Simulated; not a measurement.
Si3C5. Total charge 0; singlet. Geometry PBE-D4/def2-SVP.

```
atom   x (Å)   y (Å)   z (Å)
 Si1  -2.163  -0.760   1.219
 Si2   1.090  -2.282   0.589
 Si3   0.834   2.364  -1.405
  C4  -0.318  -0.900   0.535
  C5  -1.107   0.326   0.301
  C6   0.966   0.659  -0.689
  C7  -0.293   1.249  -0.445
  C8   0.991  -0.656  -0.105
```

B3LYP takes the VWN-RPA correlation. The structure comes from a short search, and lower isomers may exist.

Estimate the orbital energies around the gap (eV) with PBE-D4/def2-TZVPD, B3LYP-D4/def2-TZVP, PBE0-D4/def2-SVP, PBE0-D4/def2-TZVP, PBE0-D4/def2-TZVPD.


| orbital | PBE-D4/def2-TZVPD | B3LYP-D4/def2-TZVP | PBE0-D4/def2-SVP | PBE0-D4/def2-TZVP | PBE0-D4/def2-TZVPD |
| --- | --- | --- | --- | --- | --- |
| HOMO−13 | -17.82 | -19.49 | -20.12 | -20.11 | -20.12 |
| HOMO−12 | -14.30 | -15.63 | -16.26 | -16.14 | -16.15 |
| HOMO−11 | -13.98 | -15.33 | -15.88 | -15.83 | -15.84 |
| HOMO−10 | -11.42 | -12.64 | -13.11 | -13.08 | -13.10 |
| HOMO−9 | -9.91 | -10.77 | -11.31 | -11.21 | -11.22 |
| HOMO−8 | -9.41 | -10.49 | -10.85 | -10.83 | -10.84 |
| HOMO−7 | -8.82 | -9.78 | -10.11 | -10.07 | -10.08 |
| HOMO−6 | -8.26 | -9.23 | -9.62 | -9.55 | -9.56 |
| HOMO−5 | -7.40 | -8.31 | -8.64 | -8.63 | -8.64 |
| HOMO−4 | -7.17 | -7.85 | -8.11 | -8.09 | -8.11 |
| HOMO−3 | -7.03 | -7.68 | -8.09 | -8.02 | -8.03 |
| HOMO−2 | -6.47 | -7.34 | -7.66 | -7.59 | -7.60 |
| HOMO−1 | -6.44 | -6.95 | -7.33 | -7.25 | -7.26 |
| HOMO | -5.05 | -5.83 | -6.13 | -6.05 | -6.07 |
| LUMO | -3.17 | -2.47 | -2.34 | -2.36 | -2.38 |
| LUMO+1 | -3.00 | -2.27 | -2.18 | -2.16 | -2.19 |
| LUMO+2 | -2.41 | -1.64 | -1.47 | -1.50 | -1.53 |
| LUMO+3 | -1.99 | -1.28 | -1.14 | -1.16 | -1.20 |
| LUMO+4 | -1.52 | -0.82 | -0.35 | -0.65 | -0.76 |
| LUMO+5 | -0.85 | -0.12 | 0.35 | 0.05 | -0.05 |

Wall-clock times with 8 atoms in the input: PBE0-D4/def2-SVP single point, 2 s; B3LYP-D4/def2-TZVP single point, 5.5 s; PBE-D4/def2-TZVPD single point, 6 s; PBE0-D4/def2-TZVPD single point, 8.5 s; PBE0-D4/def2-TZVP single point, 10 s. They ran on 4 threads of Arm Neoverse V1. Launch command: `dft run in.yaml --threads 4 --pin off --events-out ev --progress --plain --max-ram 8704MiB`. The times give a sense of scale, and aren't a controlled comparison. The hosts were shared, so the times are rough. The program was a development build.
